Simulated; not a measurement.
`O=C(S)N[SiH3]` + `FB[SiH3]` → `FB[SiH2][SiH3]` + `NC(=O)S`  (formal exchange of groups at the Si–N bond)

Computed with an electronic-structure code on PBE0-D4/def2-TZVP structures; ΔE is electronic, products minus reactants. CBS: MP2 limit from def2 TZ/QZ plus the TZ coupled-cluster correction, frozen cores. DFT in def2-TZVPP. Each species was taken in one conformer, which may not be the lowest.

`O=C(S)N[SiH3]`:

Cartesian coordinates in Å:
```
O 1.148 0.882 -1.222
C 0.851 0.833 -0.052
S 1.693 1.908 1.098
N -0.102 -0.015 0.414
Si -0.905 -1.056 -0.757
H 1.066 1.524 2.222
H -0.317 -0.024 1.396
H -1.635 -0.253 -1.763
H -1.863 -1.831 0.072
H 0.063 -1.967 -1.406
```

`FB[SiH3]`:

Cartesian coordinates in Å:
```
F 1.977 -0.245 -0.908
B 1.010 0.496 -0.399
Si -0.714 -0.348 0.276
H 1.217 1.681 -0.358
H -1.871 0.310 -0.395
H -0.831 -0.079 1.738
H -0.788 -1.815 0.047
```

`FB[SiH2][SiH3]`:

```xyz
10

F    -2.581   -0.491    1.060
B    -1.294   -0.562    1.350
Si    0.063   -0.953   -0.105
Si    0.895    1.102   -0.875
H    -0.991   -0.333    2.492
H    -0.520   -1.699   -1.255
H     1.206   -1.729    0.454
H     1.485    1.868    0.255
H     1.944    0.890   -1.908
H    -0.206    1.907   -1.468
```

`NC(=O)S`:

```xyz
7

N     0.809   -0.169    0.378
C    -0.230   -0.479   -0.438
O    -0.319   -1.502   -1.063
S    -1.523    0.753   -0.598
H     0.745    0.570    1.052
H     1.469   -0.910    0.551
H    -0.953    1.737    0.118
```

| species | r2SCAN energy (Eh) |
| --- | --- |
| `O=C(S)N[SiH3]` | -858.76180 |
| `FB[SiH3]` | -416.58178 |
| `FB[SiH2][SiH3]` | -707.26265 |
| `NC(=O)S` | -568.06791 |

Q: Work out ΔE.

A: ΔE = (-707.26265) + (-568.06791) − (-858.76180) − (-416.58178) = 0.01302 Eh = +34.2 kJ/mol. CCSD(T)/CBS gives +46.3 kJ/mol.

Largest T1 diagnostic among the species: 0.015.

In def2-TZVPP, CCSD(T) changes the Hartree–Fock value by −11.7 kJ/mol (the triples alone add −1.3 kJ/mol) and MP2 changes it by −5.2 kJ/mol. From PBE to PBE0 (25 % exact exchange), in def2-TZVPP and without D4, ΔE moves by +5.8 kJ/mol.

Wall-clock times of runs on species here (7 to 10 atoms): PBE0-D4/def2-TZVPP single point (4 runs), 1.2 to 5.5 s each on 2 to 4 threads; PBE0-D4/def2-TZVP relaxation (4 runs), 7.5 to 46 s each on 2 to 4 threads; PBE0-D4/def2-TZVP vibrational analysis (3 runs), 35 s to 2.8 min each on 2 threads; CCSD(T)/def2-TZVPP single point (4 runs), 14 s to 2.2 min each on 2 to 4 threads. They ran on Arm Neoverse V1 or Arm Neoverse V2 (where recorded). Some hosts were shared, so the times are rough. The program was a development build.
